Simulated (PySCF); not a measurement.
Species: C5H7FSi.
Atom-mapped SMILES: `[CH:1]#[C:2][CH2:3][Si@@H:4]1[CH2:5][C@H:6]1[F:7]`

Structure used (GFN2-xTB), in Å, numbered top down from 1:
```
atom  x, y, z in Å
C1     2.1072    0.9272   -1.4015
C2     1.7528   -0.0002   -0.7329
C3     1.3135   -1.1133    0.0744
Si4   -0.4839   -0.8891    0.6655
C5    -1.6563    0.1655   -0.3691
C6    -1.1308    0.8798    0.8837
F7    -2.0866    1.1498    1.8355
H8     2.4331    1.7323   -1.9892
H9     1.3944   -2.0316   -0.5106
H10    1.9807   -1.2155    0.9330
H11   -1.0245   -1.9374    1.5127
H12   -2.7172   -0.0397   -0.3481
H13   -1.3488    0.5971   -1.3114
H14   -0.5343    1.7746    0.7360
```

Definitions: NICS(0) = −σiso at the ring centroid; NICS(1) = −σiso and NICS(1)zz = −σzz at ±1 Å along the ring normal z. Level: GIAO PBE0/pcSseg-1 (PySCF, non-relativistic, gas phase) on the GFN2-xTB geometry, one conformer.

Ring bond lengths (Å), with Mayer bond orders in brackets: Si4–C5 1.886 (0.96), C5–C6 1.535 (0.89), C6–Si4 1.896 (0.94).

Problem. What do the NICS probes read (ppm)?

Solution. 
| ring | type | NICS(0) | NICS(1), two faces | NICS(1)zz, two faces | rms pucker (Å) | centre to ring atoms, mean (Å) |
| --- | --- | --- | --- | --- | --- | --- |
| Si4–C5–C6 | 3-membered ring with Si; formal bonds all single | -21.7 | -8.8 / -5.6 | -18.8 / -11.0 | 0.00 | 1.02 |

Problem. What can be read from them?

Solution. 
- Si4–C5–C6: mean NICS(1)zz -14.9 ppm, shielded. Si4, C5, C6 have four or more neighbours, and the NICS criterion for π rings isn't applied. The two faces differ by 7.8 ppm, so no symmetry operation interchanges them. NICS(0) lies 14 ppm below the mean NICS(1).

Problem. Give the inner angles of the rings and the Hirshfeld charges of the ring atoms.

Solution. 
- Si4–C5–C6: Si4 47.9° (+0.337 e), C5 66.4° (-0.180 e), C6 65.7° (-0.036 e); sum 180.0° against 180° for a flat convex ring.

Run time: the PBE0/pcSseg-1 NMR shielding run behind this (14 atoms in its input) needed 21 s (wall time) on one thread of Arm Neoverse V1, with a peak memory of 0.74 GiB. The host was shared with other jobs, which can slow a run.
